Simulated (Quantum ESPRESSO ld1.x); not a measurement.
The run below uses ld1.x (Quantum ESPRESSO 7.5).

```
 &input
    atom='Np',
    iswitch=1,
    rel=2,
    dft='PZ',
    config='[Xe] 4f14 5d3 6s0 6p0',
    rel_dist='average',
    verbosity='high',
    lsmall=.true.,
    prefix='ld1',
    max_out_wfc=37,
    file_charge='ld1.rho',
 /
```

Command: `OMP_NUM_THREADS=1 ld1.x < ld1.in > ld1.out`

It prints, in part:

```
     Program LD1 v.7.5 starts

     --------------------------- All-electron run ----------------------------

     dirac relativistic calculation

     atomic number is 93.00
     dft =PZ   lsd =0 sic =0 latt =0  beta=0.20 tr2=1.0E-14
     Exchange-correlation= PZ
                           (   1   1   0   0   0   0   0)
     mesh =2143 r(mesh) =  99.82319 a.u. xmin = -8.00 dx = 0.00800
     1 Ry =  13.60569312 eV, c = 137.03599908

     n l j   nl                  e(Ry)          e(Ha)          e(eV)
     Spin orbit split results
     1 0 0.5 1S 1( 2.00)   -8773.312723976   -4386.656361988-119367.0005945
     2 0 0.5 2S 1( 2.00)   -1676.007942024    -838.003971012 -22803.2497309
     2 1 0.5 2P 1( 2.00)   -1618.044913517    -809.022456759 -22014.6225525
     2 1 1.5 2P 1( 4.00)   -1321.210230219    -660.605115109 -17975.9809433
     3 0 0.5 3S 1( 2.00)    -452.176504069    -226.088252035  -6152.1747518
     3 1 0.5 3P 1( 2.00)    -425.886461685    -212.943230842  -5794.4805029
     3 1 1.5 3P 1( 4.00)    -357.207349968    -178.603674984  -4860.0535849
     4 0 0.5 4S 1( 2.00)    -142.730337709     -71.365168855  -1941.9451742
     4 1 0.5 4P 1( 2.00)    -130.852514581     -65.426257290  -1780.3391578
     4 1 1.5 4P 1( 4.00)    -112.669044664     -56.334522332  -1532.9404462
     3 2 1.5 3D 1( 4.00)    -315.824198400    -157.912099200  -4297.0071243
     3 2 2.5 3D 1( 6.00)    -301.959045316    -150.979522658  -4108.3621063
     5 0 0.5 5S 1( 2.00)     -57.980680897     -28.990340448   -788.8673513
     5 1 0.5 5P 1( 2.00)     -53.114028444     -26.557014222   -722.6531715
     5 1 1.5 5P 1( 4.00)     -48.077227048     -24.038613524   -654.1239974
     4 2 1.5 4D 1( 4.00)     -93.815708015     -46.907854008  -1276.4277334
     4 2 2.5 4D 1( 6.00)     -90.460917999     -45.230458999  -1230.7834899
     4 3 2.5 4F 1( 6.00)     -65.658513956     -32.829256978   -893.3295918
     4 3 3.5 4F 1( 8.00)     -64.762733552     -32.381366776   -881.1418785
     5 2 1.5 5D 1( 1.20)     -40.604590883     -20.302295441   -552.4536029
     5 2 2.5 5D 1( 1.80)     -39.725115275     -19.862557637   -540.4877277
     6 0 0.5 6S 1( 0.00)     -31.143007690     -15.571503845   -423.7222056
     6 1 0.5 6P 1( 0.00)     -28.976131169     -14.488065585   -394.2403486
     6 1 1.5 6P 1( 0.00)     -26.980929698     -13.490464849   -367.0942496
     Averaged results
     1 0     1S 1( 2.00)   -8773.312723976   -4386.656361988-119367.0005945
     2 0     2S 1( 2.00)   -1676.007942024    -838.003971012 -22803.2497309
     2 1     2P 1( 6.00)   -1420.155124652    -710.077562326 -19322.1948131
     3 0     3S 1( 2.00)    -452.176504069    -226.088252035  -6152.1747518
     3 1     3P 1( 6.00)    -380.100387207    -190.050193603  -5171.5292243
     4 0     4S 1( 2.00)    -142.730337709     -71.365168855  -1941.9451742
     4 1     4P 1( 6.00)    -118.730201303     -59.365100652  -1615.4066834
     3 2     3D 1(10.00)    -307.505106550    -153.752553275  -4183.8201135
     5 0     5S 1( 2.00)     -57.980680897     -28.990340448   -788.8673513
     5 1     5P 1( 6.00)     -49.756160847     -24.878080423   -676.9670555
     4 2     4D 1(10.00)     -91.802834006     -45.901417003  -1249.0411873
     4 3     4F 1(14.00)     -65.146639439     -32.573319720   -886.3651842
     5 2     5D 1( 3.00)     -40.076905518     -20.038452759   -545.2740778
     6 0     6S 1( 0.00)     -31.143007690     -15.571503845   -423.7222056
     6 1     6P 1( 0.00)     -27.645996855     -13.822998428   -376.1429493

     final scf error:  4.1E-15 reached in  27 iterations

     Etot =  -57379.523499 Ry,  -28689.761749 Ha, -780688.188265 eV

     Ekin =   70911.155248 Ry,   35455.577624 Ha,  964795.417303 eV
     Encl = -146018.754156 Ry,  -73009.377078 Ha,-1986686.359245 eV
     Eh   =   18635.540711 Ry,    9317.770356 Ha,  253549.448096 eV
     Exc  =    -907.465302 Ry,    -453.732651 Ha,  -12346.694420 eV

     normalization and overlap integrals

     s(1S/1S) =  1.000000  <r> =   0.0134  <r2> =    0.0003  r(max) =   0.0079
     LC norm =  0.86914485 + SC norm =  0.13085515 =  1.00000000
     s(2S/2S) =  1.000000  <r> =   0.0556  <r2> =    0.0037  r(max) =   0.0476
     LC norm =  0.96910222 + SC norm =  0.03089778 =  1.00000000
     s(2P/2P) =  1.000000  <r> =   0.0449  <r2> =    0.0026  r(max) =   0.0346
     LC norm =  0.96898256 + SC norm =  0.03101744 =  1.00000000
     s(2P/2P) =  1.000000  <r> =   0.0553  <r2> =    0.0037  r(max) =   0.0429
     LC norm =  0.97390004 + SC norm =  0.02609996 =  1.00000000
     s(3S/3S) =  1.000000  <r> =   0.1447  <r2> =    0.0241  r(max) =   0.1347
     LC norm =  0.98937249 + SC norm =  0.01062751 =  1.00000000
     s(3P/3P) =  1.000000  <r> =   0.1359  <r2> =    0.0217  r(max) =   0.1244
     LC norm =  0.98941738 + SC norm =  0.01058262 =  1.00000000
     s(3P/3P) =  1.000000  <r> =   0.1545  <r2> =    0.0278  r(max) =   0.1425
     LC norm =  0.99086769 + SC norm =  0.00913231 =  1.00000000
     s(4S/4S) =  1.000000  <r> =   0.3135  <r2> =    0.1111  r(max) =   0.2998
     LC norm =  0.99609965 + SC norm =  0.00390035 =  1.00000000
     s(4P/4P) =  1.000000  <r> =   0.3114  <r2> =    0.1105  r(max) =   0.2951
     LC norm =  0.99619954 + SC norm =  0.00380046 =  1.00000000
     s(4P/4P) =  1.000000  <r> =   0.3478  <r2> =    0.1373  r(max) =   0.3300
     LC norm =  0.99675809 + SC norm =  0.00324191 =  1.00000000
     s(3D/3D) =  1.000000  <r> =   0.1331  <r2> =    0.0208  r(max) =   0.1103
     LC norm =  0.99096873 + SC norm =  0.00903127 =  1.00000000
     s(3D/3D) =  1.000000  <r> =   0.1385  <r2> =    0.0224  r(max) =   0.1148
     LC norm =  0.99132821 + SC norm =  0.00867179 =  1.00000000
     s(5S/5S) =  1.000000  <r> =   0.6278  <r2> =    0.4393  r(max) =   0.6110
     LC norm =  0.99860612 + SC norm =  0.00139388 =  1.00000000
     s(5P/5P) =  1.000000  <r> =   0.6451  <r2> =    0.4655  r(max) =   0.6209
     LC norm =  0.99868433 + SC norm =  0.00131567 =  1.00000000
     s(5P/5P) =  1.000000  <r> =   0.7064  <r2> =    0.5572  r(max) =   0.6889
     LC norm =  0.99884656 + SC norm =  0.00115344 =  1.00000000
     s(4D/4D) =  1.000000  <r> =   0.3431  <r2> =    0.1356  r(max) =   0.3171
     LC norm =  0.99695972 + SC norm =  0.00304028 =  1.00000000
     s(4D/4D) =  1.000000  <r> =   0.3538  <r2> =    0.1439  r(max) =   0.3274
     LC norm =  0.99709281 + SC norm =  0.00290719 =  1.00000000
     s(4F/4F) =  1.000000  <r> =   0.3394  <r2> =    0.1341  r(max) =   0.2768
     LC norm =  0.99742120 + SC norm =  0.00257880 =  1.00000000
     s(4F/4F) =  1.000000  <r> =   0.3444  <r2> =    0.1380  r(max) =   0.2812
     LC norm =  0.99747500 + SC norm =  0.00252500 =  1.00000000
     s(5D/5D) =  1.000000  <r> =   0.7491  <r2> =    0.6305  r(max) =   0.7228
     LC norm =  0.99898389 + SC norm =  0.00101611 =  1.00000000
     s(5D/5D) =  1.000000  <r> =   0.7661  <r2> =    0.6590  r(max) =   0.7404
     LC norm =  0.99901635 + SC norm =  0.00098365 =  1.00000000
     s(6S/6S) =  1.000000  <r> =   1.0996  <r2> =    1.3418  r(max) =   1.1134
     LC norm =  0.99935557 + SC norm =  0.00064443 =  1.00000000
     s(6P/6P) =  1.000000  <r> =   1.1399  <r2> =    1.4453  r(max) =   1.1588
     LC norm =  0.99938846 + SC norm =  0.00061154 =  1.00000000
     s(6P/6P) =  1.000000  <r> =   1.2210  <r2> =    1.6582  r(max) =   1.2453
     LC norm =  0.99943996 + SC norm =  0.00056004 =  1.00000000

     LC charge = 70.23628502 + SC charge =  0.76371498 = 71.00000000

     ------------------------ End of All-electron run ------------------------
```

Run on one thread of a shared host, so times are rough (Intel(R) Xeon(R) Processor @ 2.60GHz): 0.78 s of CPU time, 0.8 s wall, 27 iterations on 2143 mesh points.
